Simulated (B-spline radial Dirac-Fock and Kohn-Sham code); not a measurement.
**How the binding energies of Fr add up**

System: neutral francium, configuration [Rn] 6d1 (an excited configuration); nuclear rms radius 5.6951 fm (A = 223).

Model: ΔSCF Dirac-Fock with Breit, self-energy and vacuum polarisation, finite nucleus, configuration average. Program: a radial B-spline solver. Correlation and solid-state effects are left out. Energies are counted from the vacuum level.

All terms are in eV, carry their sign (relaxation lowers the binding energy) and add up to the binding energy; ⟨r⟩ is the mean radius of the orbital in the initial state.

```tsv
subshell	−ε (Koopmans)	relaxation	Breit	self-energy	vacuum polarisation	binding energy	⟨r⟩ (bohr)
K	101837.8	-101.92	-395.32	-273.15	63.04	101130.5	0.015
L1	18789.4	-61.89	-47.53	-43.01	9.48	18646.5	0.061
L2	18054.5	-67.33	-78.67	-2.64	0.88	17906.7	0.050
L3	15141.6	-62.24	-43.76	-3.78	-0.30	15031.5	0.060
M1	4713.3	-35.63	-9.07	-10.06	2.19	4660.8	0.160
M2	4381.6	-37.08	-15.48	-0.85	0.22	4328.4	0.151
M3	3713.0	-34.27	-7.94	-0.97	-0.09	3669.8	0.168
M4	3182.0	-37.77	-6.74	0.68	-0.10	3138.1	0.145
M5	3043.9	-36.82	-4.36	0.32	-0.10	3002.9	0.151
N1	1183.8	-17.00	-1.92	-2.59	0.57	1162.9	0.350
N2	1036.1	-17.08	-3.42	-0.16	0.05	1015.5	0.350
N3	864.8	-15.57	-1.46	-0.19	-0.03	847.5	0.383
N4	626.0	-15.69	-0.97	0.21	-0.03	609.5	0.384
N5	593.8	-15.23	-0.42	0.12	-0.03	578.3	0.395
N6	280.2	-15.69	0.16	0.17	-0.02	264.9	0.393
N7	272.4	-15.44	0.40	0.14	-0.02	257.5	0.399
O1	251.3	-7.37	-0.32	-0.57	0.13	243.1	0.756
O2	194.7	-7.09	-0.59	-0.01	0.01	187.0	0.795
O3	158.1	-6.45	-0.18	-0.01	-0.01	151.4	0.873
O4	73.13	-5.73	-0.03	0.06	-0.01	67.42	1.016
O5	67.87	-5.54	0.05	0.04	-0.01	62.41	1.048
P1	37.70	-2.85	-0.04	-0.10	0.02	34.74	1.806
P2	21.66	-2.55	-0.07	0.00	0.00	19.05	2.059
P3	16.40	-2.21	-0.01	0.00	0.00	14.18	2.331
P4,5	1.73	-0.01	0.00	0.00	0.00	1.73	8.102
```

For the deepest level, K (1s), the Breit terms make up -0.391 % of the binding energy, QED -0.208 % and orbital relaxation -0.101 %.

Spin-orbit splittings: 2p 2875.3 eV, 3p 658.7 eV, 3d 135.2 eV, 4p 168.0 eV, 4d 31.24 eV, 4f 7.36 eV, 5p 35.64 eV, 5d 5.00 eV.

Values without a named source are computed, but for edge energies of neutral atoms, which are taken from tables.
